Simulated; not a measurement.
Input:

Input:
```yaml
crystal:
  periodic: [false, false, false]
  atoms:
    - {symbol: Si, position_ang: [0.01682677, 0.02100607, 1.18504847]}
    - {symbol: Br, position_ang: [0.95298677, -1.49153430, -0.22422480]}
    - {symbol: Br, position_ang: [-0.95971748, 1.48313187, -0.24979458]}
basis:
  gaussian:
    orbitals: def2-TZVPD
hamiltonian:
  xc: {name: PBE}
total_charge: -1
magnetization: {spin_polarized: true, initial_magnetization: 1}
```

Task: What final total energy does it print?

Result: -5437.00752 Eh (PBE/def2-TZVPD). The basis has 157 functions.
